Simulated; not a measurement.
Calculated with an electronic-structure code (gas phase, PBE0-D4/def2-TZVP geometries, no zero-point term in ΔE). CCSD(T)/CBS is the MP2 limit (def2-TZVPP, def2-QZVPP) plus CCSD(T) − MP2 in def2-TZVPP, frozen cores. Functionals use def2-TZVPP. B3LYP here is the variant with VWN-RPA as its local correlation; programs differ in this. One conformer a species, not always the lowest.

`C=C[Si](O)(O)[SiH3]` + `O[SiH2]S` → `[SiH3]O[SiH2]S` + `C=C[SiH](O)O`  (cleavage of the Si–Si bond)

`C=C[Si](O)(O)[SiH3]`:

```xyz
14

C     1.348    1.232   -1.642
C     1.262    0.701   -0.424
Si   -0.006   -0.564    0.046
O    -0.751   -0.944   -1.377
O     0.693   -1.875    0.763
Si   -1.543    0.196    1.647
H     0.668    0.935   -2.434
H     2.097    1.978   -1.897
H     1.965    1.037    0.338
H    -1.503   -1.536   -1.334
H     1.448   -2.262    0.314
H    -2.555   -0.857    1.947
H    -0.859    0.564    2.917
H    -2.264    1.394    1.136
```

`O[SiH2]S`:

```xyz
7

O    -0.834    1.249    0.060
Si   -0.375   -0.320    0.220
S     1.690   -0.648   -0.198
H    -0.310    1.908    0.520
H    -0.516   -0.816    1.612
H    -1.246   -1.058   -0.718
H     1.592   -0.314   -1.497
```

`[SiH3]O[SiH2]S`:

Cartesian coordinates in Å:
```
Si 1.215 -0.285 -1.212
O -0.332 -0.389 -0.669
Si -1.323 0.250 0.457
S -0.281 0.878 2.208
H 1.294 -1.051 -2.479
H 2.148 -0.869 -0.216
H 1.585 1.132 -1.460
H -1.956 1.489 -0.053
H -2.327 -0.783 0.792
H -0.024 -0.371 2.633
```

`C=C[SiH](O)O`:

```xyz
11

C     1.228    1.344   -0.467
C     0.161    1.052    0.273
Si   -0.471   -0.670    0.508
O     0.508   -1.613   -0.418
O    -2.059   -0.796    0.099
H     1.579    2.364   -0.599
H     1.795    0.567   -0.970
H    -0.370    1.870    0.758
H    -0.453   -1.118    1.921
H     0.397   -2.562   -0.351
H    -2.316   -0.439   -0.754
```

```csv
level,ΔE (kcal/mol)
PBE0-D4,-22.1
ωB97X-V,-25.8
B2PLYP,-27.6
B3LYP,-26.4
CCSD/def2-TZVPP,-27.8
MP2/def2-QZVPP,-28.7
SCS-MP2/def2-QZVPP,-29.9
MP2/CBS(def2),-28.5
```

**Question.** What does CCSD(T)/CBS give? (Best estimate.)

**Answer.** Computed: -26.8 kcal/mol. The listed levels differ from it by 4.7, 1.0, -0.8, 0.4, -1.0, -1.9, -3.1, -1.7 kcal/mol.

Largest T1 diagnostic among the species: 0.013.

From PBE to PBE0 (25 % exact exchange), in def2-TZVPP and without D4, ΔE moves by −2.5 kcal/mol. In def2-TZVPP, CCSD(T) changes the Hartree–Fock value by +6.9 kcal/mol (the triples alone add +1.0 kcal/mol) and MP2 changes it by +5.2 kcal/mol.

CCSD(T)/CBS has its own doubt, a few kJ/mol and more with outer-core shells, so smaller differences from it don't rank the levels.

Wall times of runs on species here (7 to 14 atoms): PBE0-D4/def2-TZVPP single point (4 runs), 2 to 4.7 s each on 2 to 4 threads, plus one NVIDIA H100 GPU for one of the runs; MP2/def2-QZVPP single point (4 runs), 3.8 to 26 s each on 2 to 4 threads, plus one NVIDIA H100 GPU for one of the runs; PBE0-D4/def2-TZVP relaxation (4 runs), 29 to 78 s each on 2 to 4 threads, plus one NVIDIA H100 GPU for one of the runs; PBE0-D4/def2-TZVP vibrational analysis (3 runs), 1.9 to 2.7 min each on 2 to 4 threads. They ran on various AMD EPYC, Arm Neoverse and Intel Xeon processors. The hosts and some GPUs were shared, and the program was a development build.
